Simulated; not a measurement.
Polarisabilities and homonuclear dispersion coefficients (atomic units). All-electron calculation, scalar-relativistic Kohn-Sham, LB94 model potential, spin-unpolarised, spherical densities, finite nucleus; Fermi nuclear charge, rms radius of each element as measured or else 0.836 A^(1/3) + 0.57 fm. Program: a radial shooting solver on a logarithmic mesh with Libxc functionals. Response by self-consistent Sternheimer equations with the Hartree and adiabatic LDA kernel, the relativistic mass of each level held fixed and spin-orbit coupling left out. "Uncoupled" leaves out the induced potential. Quadrupole and octupole values are given only where no p, d or f shell is open.

species,configuration,alpha1 (bohr^3),"alpha1, uncoupled",alpha2 (bohr^5),alpha3 (bohr^7),C6,C8,recommended alpha1
Kr,[Kr],16.93,26.31,96.73,1212,130.0,3970,16.78 +/- 0.02
Kr+,[Ar] 3d10 4s2 4p5,10.65,16.63,-,-,65.18,-,-
Kr2+,[Ar] 3d10 4s2 4p4,7.327,11.52,-,-,35.95,-,-
Kr3+,[Ar] 3d10 4s2 4p3,5.320,8.457,-,-,20.88,-,-
Kr4+,[Ar] 3d10 4s2 4p2,4.013,6.458,-,-,12.49,-,-
Kr5+,[Ar] 3d10 4s2 4p1,3.122,5.077,-,-,7.603,-,-
Kr6+,[Ar] 3d10 4s2,2.510,4.084,2.749,5.605,4.700,33.75,-

Recommended values: Schwerdtfeger and Nagle, table of static dipole polarisabilities (2023 update), measured or computed.

Beside tabulated values, note that spin-unpolarised runs miss the spin-polarisation part of the exchange energy of open shells.

Run times: 7 timed runs behind this needed 0.32 to 3 s of wall time each (median 0.38 s), on one thread (processor not recorded).
